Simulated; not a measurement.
Reactions of CH5BSe (`B[Se]C`).

Computed with an electronic-structure code on PBE0-D4/def2-TZVP structures; ΔE is electronic, products minus reactants. CCSD(T)/CBS adds triple-zeta CCSD(T) − MP2 to the extrapolated MP2 energy (def2 sets, frozen cores). This one scheme is used for every species. DFT in def2-TZVPP. Elements past krypton have def2 core potentials. For Ga, Ge, Se, Sn outer-core shells are correlated without core-valence functions, which leaves a few kJ/mol of doubt a bond. Scalar relativity is left out up to krypton. One conformer a species, not always the lowest. Close contacts that the SMILES don't draw, and that count in the energies: H···Al 1.94 Å in `B[Se][AlH][CH3]`.

```csv
reaction,r2SCAN-D4 (eV),PBE0-D4 (eV),CCSD(T)/CBS(def2) (eV)
`B[Se]C` + `O=[C](O)[GeH3]` → `BO[C](=O)[GeH3]` + `C[SeH]`,0.00,0.02,-0.06
`B[Se]C` + `[SH][Ga]([Cl])[Cl]` → `C[S][Ga]([Cl])[Cl]` + `B[SeH]`,0.14,0.14,0.14
`B[Se]C` + `C=O` → `B[Se]C=O` + CH₄,-0.67,-0.56,-0.48
`B[Se]C` + `[CH3][AlH2]` → `B[Se][AlH][CH3]` + CH₄,-1.93,-1.89,-1.89
`B[Se]C` + `O[Si](O)(O)O` → `BO[Si](O)(O)O` + `C[SeH]`,-0.27,-0.25,-0.27
`B[Se]C` + `N[SiH2]CO` → `BN[SiH2]CO` + `C[SeH]`,-0.31,-0.31,-0.33
`B[Se]C` + `[SnH4]` → `C[Se][SnH3]` + BH₃,0.43,0.40,0.28
`B[Se]C` + `CBF` → `C[Se]B(C)F` + BH₃,0.40,0.40,0.37
`B[Se]C` + `CC` → `B[Se]CC` + CH₄,-0.12,-0.11,-0.13
`B[Se]C` + `NCS` → `BSCN` + `C[SeH]`,-0.10,-0.09,-0.05
```

Largest T1 diagnostic: 0.016, for `B[Se]C=O`.

Wall-clock times of runs on species here (4 to 13 atoms): PBE0-D4/def2-TZVPP single point (25 runs), 0.25 to 6 s each; PBE0-D4/def2-TZVP vibrational analysis (22 runs), 1.7 s to 5.4 min each. They ran on 2 to 4 threads of various AMD EPYC and Arm Neoverse processors (where recorded). Some hosts were shared, and the program was a development build.
